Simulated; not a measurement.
A CCSD(T) single point on C$_{2}$H$_{8}$BSb, SMILES `CB[CH2][SbH2]`.

```yaml
crystal:
  periodic: [false, false, false]
  atoms:
    - {symbol: C, position_ang: [-0.813101, 1.275680, -0.319816]}
    - {symbol: B, position_ang: [-0.166489, 0.304302, 0.724020]}
    - {symbol: C, position_ang: [1.239025, -0.291638, 0.561381]}
    - {symbol: Sb, position_ang: [0.642395, -2.148457, -0.453196]}
    - {symbol: H, position_ang: [-1.849994, 1.017657, -0.552387]}
    - {symbol: H, position_ang: [-0.860423, 2.268961, 0.148520]}
    - {symbol: H, position_ang: [-0.256026, 1.379328, -1.254297]}
    - {symbol: H, position_ang: [-0.787506, 0.010086, 1.712577]}
    - {symbol: H, position_ang: [1.919538, 0.189611, -0.143317]}
    - {symbol: H, position_ang: [1.765555, -0.625670, 1.454328]}
    - {symbol: H, position_ang: [0.231973, -1.363490, -1.915302]}
    - {symbol: H, position_ang: [-0.988047, -2.071468, 0.071391]}
basis:
  gaussian: {orbitals: def2-TZVPP}
correlation: {method: ccsd_t}
```

```sh
$ dft run in.yaml --threads 4 --pin off --events-out ev --progress --plain --max-ram 10444MiB
```

The program prints (abridged):

```
Functional definition: HF
1625 factors; integrals over basis functions are off by at most 9.9e-4 eV
mean field evaluation 1: about -9366.1964 eV, gradient 3.7e1 eV
mean field evaluation 2: about -9366.3851 eV, gradient 3.7e1 eV
mean field evaluation 4: about -9370.4601 eV, gradient 4.2e0 eV
mean field evaluation 8: about -9370.5395 eV, gradient 2.9e-1 eV
mean field -9370.54029130 eV, -344.3610041250 hartree, gradient 9.8e-6 eV, S^2 0.000000; 0 other end points of the search recorded, 0 dependent functions left out
7 core orbitals not correlated: weight in the atoms' cores, before any rotation towards them, 1.000 or more for the frozen orbitals, at most 0.000 for the correlated occupied ones
reference -9370.54029130 eV, -344.3610041250 hartree; 17, 17 occupied and 231, 231 virtual orbitals, 1625 factors
second order -22.35015679 eV of doubles, -0.00000000 eV of singles
cycle   1  -22.66888813 eV  change   -3.2e-1 eV  update   1.1e-1
cycle   2  -23.26129784 eV  change   -5.9e-1 eV  update   3.0e-2
cycle   3  -23.34931363 eV  change   -8.8e-2 eV  update   1.6e-2
cycle   4  -23.33650779 eV  change    1.3e-2 eV  update   4.6e-3
cycle   5  -23.33521282 eV  change    1.3e-3 eV  update   2.2e-3
cycle   6  -23.33544837 eV  change   -2.4e-4 eV  update   6.7e-4
cycle   7  -23.33512995 eV  change    3.2e-4 eV  update   2.4e-4
cycle   8  -23.33513947 eV  change   -9.5e-6 eV  update   7.9e-5
cycle   9  -23.33517302 eV  change   -3.4e-5 eV  update   2.8e-5
perturbative correction -0.83771533 eV, -0.0307854706 hartree
Total energy: -9394.71317965 eV, -345.2493413869 hartree
```

Run time 120 s (4 threads of an Intel Xeon Platinum 8488C on a shared host); peak host memory 6.3 GiB.

MP2 recovers 92.5 % of the CCSD(T) correlation energy and the triples give 3.5 %; T1 = 0.0130.
